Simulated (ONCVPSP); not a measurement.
PBE ONCV dataset for arsenic, scalar-relativistic all-electron reference.

ONCVPSP 4.0.1 input, shortened (lines: element, Z, core and valence counts, functional; n l f; lmax; l rc ep ncon nbas qcut; lloc lpopt rc5 dvloc0; l nproj debl; icmod fcfact rcfact), PBE, scalar-relativistic:

```
  As 33.00    6    2        4      upf
    1    0    2.00
    2    0    2.00
    2    1    6.00
    3    0    2.00
    3    1    6.00
    3    2   10.00
    4    0    2.00
    4    1    3.00
    1
    0    1.25    0.00    4    7    6.20
    1    1.75    0.00    4    8    4.00
    0    5    1.25    0.00
    0    0    2.50
    1    3    3.70
    2    0.45    1.00
```

All-electron outer shells of the reference configuration (PBE, scalar-relativistic, ld1.x):

```json
{"shell": "3p", "level (eV)": "-133.68", "outermost node (bohr)": "0.22", "outermost maximum (bohr)": "0.52"}
{"shell": "3d", "level (eV)": "-40.65", "outermost node (bohr)": "–", "outermost maximum (bohr)": "0.47"}
{"shell": "4s", "level (eV)": "-14.49", "outermost node (bohr)": "0.73", "outermost maximum (bohr)": "1.61"}
{"shell": "4p", "level (eV)": "-5.19", "outermost node (bohr)": "0.78", "outermost maximum (bohr)": "2.00"}
```

Is a potential produced?

No. ONCVPSP 4.0.1 stopped with "optimize: ERROR ps0norm > uunorm, code will stop": the continuity conditions at rc already need more norm inside rc than the all-electron wave has, so norm conservation cannot be met. It happened in the s channel.

The ONCVPSP run behind this lasted 0.21 s of wall time on one thread (processor not recorded).
